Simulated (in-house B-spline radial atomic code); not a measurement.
Binding energies in Th2+

NIST's tabulated ground configuration is [Rn] 5f1 6d1; each binding energy is the energy of the ion with one electron taken from that subshell, relaxed, less that of the parent. All numbers are computed (Dirac-Hartree-Fock, average of configuration; Fermi nucleus of rms radius 5.7848 fm) with a radial B-spline atomic code at the basis-set limit, not measured. Energies include first-order Breit, QED and recoil terms.

| subshell | X-ray name | binding energy (eV) | -ε (eV) | relaxation (eV) |
| --- | --- | --- | --- | --- |
| 1s | K | 109660 | 110443.8 | 102.4 |
| 2s | L1 | 20495 | 20649.3 | 61.3 |
| 2p1/2 | L2 | 19710.2 | 19869.7 | 66.9 |
| 2p3/2 | L3 | 16317.5 | 16432.5 | 61.3 |
| 3s | M1 | 5208.4 | 5262.5 | 34.4 |
| 3p1/2 | M2 | 4854.7 | 4909.5 | 36.0 |
| 3p3/2 | M3 | 4070.6 | 4113.8 | 32.9 |
| 4s | N1 | 1353.2 | 1373.5 | 15.6 |
| 4p1/2 | N2 | 1194.5 | 1214.5 | 15.7 |
| 4p3/2 | N3 | 990.7 | 1006.8 | 14.1 |
| 5s | O1 | 315.4 | 322.4 | 6.0 |
| 5p1/2 | O2 | 252.9 | 259.5 | 5.7 |
| 5p3/2 | O3 | 206.8 | 212.2 | 5.0 |
| 6s | P1 | 63.85 | 65.40 | 1.36 |
| 6p1/2 | P2 | 44.24 | 45.53 | 1.17 |
| 6p3/2 | P3 | 36.35 | 37.25 | 0.87 |
| 5f | - | 17.03 | 18.42 | 1.51 |
| 6d | - | 16.61 | 16.79 | 0.19 |

Relaxation = -ε minus the binding energy without Breit, QED and recoil terms.

Emission lines follow as differences of binding energies, with λ = 12398.42 eV·Å / E:

| line | holes | energy (eV) | wavelength (Å) |
| --- | --- | --- | --- |
| K-L3 | 1s → 2p3/2 | 93342.5 | 0.13283 |
| K-L2 | 1s → 2p1/2 | 89949.8 | 0.13784 |
| K-M3 | 1s → 3p3/2 | 105589.4 | 0.11742 |
| L1-M3 | 2s → 3p3/2 | 16424.4 | 0.75488 |
| L3-M1 | 2p3/2 → 3s | 11109.1 | 1.1161 |

Problem. What screening constant σ does Moseley's law, E = (3/4)·13.6057 eV·(Z - σ)², need for K-L3?

Solution. σ = -5.64.

Moseley's non-relativistic formula needs a falling, then negative, screening constant for heavy elements, because relativity binds the 1s electron more strongly than the formula allows.

Problem. What does it cost to remove both a 3p3/2 and a 5p1/2 electron?

Solution. 4349.5 eV, which is 25.94 eV more than the two single binding energies together.

Problem. What does it cost to remove two 1s electrons?

Solution. 221260 eV, which is 1943 eV more than the two single binding energies together.

Run times: 40 timed runs behind this took 1.7 to 2.4 s of wall time each (median 2.1 s), on one thread (processor not recorded).
